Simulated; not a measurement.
Mulliken charges of CH₆AsNO (`OCN[AsH2]`) from ωB97M-V/def2-TZVPP (PBE0-D4/def2-TZVP geometry).

```tsv
atom	x (Å)	y (Å)	z (Å)	charge (e)
O1	-0.963	1.702	-0.654	-0.333
C2	-0.034	0.813	-0.102	0.058
N3	-0.329	-0.544	-0.497	-0.343
As4	0.570	-1.935	0.328	0.128
H5	-1.838	1.383	-0.412	0.174
H6	0.946	1.166	-0.446	0.105
H7	-0.039	0.840	0.996	0.102
H8	-0.283	-0.644	-1.504	0.105
H9	0.117	-1.566	1.736	0.013
H10	1.936	-1.266	0.559	-0.010
```

Q: By hand: the dipole of these point charges (1 e Å = 4.8032 D).

A: Σ q r = (0.233, -0.207, 0.266) e Å, of length 0.410 e Å = 1.97 D.

Q: How does the dipole of the full density compare? (Estimate.)

A: the program gave: (0.037, -0.166, 0.081) e Å, 0.90 D; the point charges give 2.19 times that, at 33° from its direction.

Point charges leave out the atoms' own dipoles, such as those of lone pairs, and Mulliken's split depends on the basis, so the two needn't agree.

Wall-clock times of runs on this molecule (10 atoms): PBE0-D4/def2-TZVPP single point, 1.9 s; wB97M-V/def2-TZVPP single point, 7 s; PBE0-D4/def2-TZVP relaxation, 26 s. They ran on 4 threads of AMD EPYC 7R43. The hosts were shared, and the program was a development build.
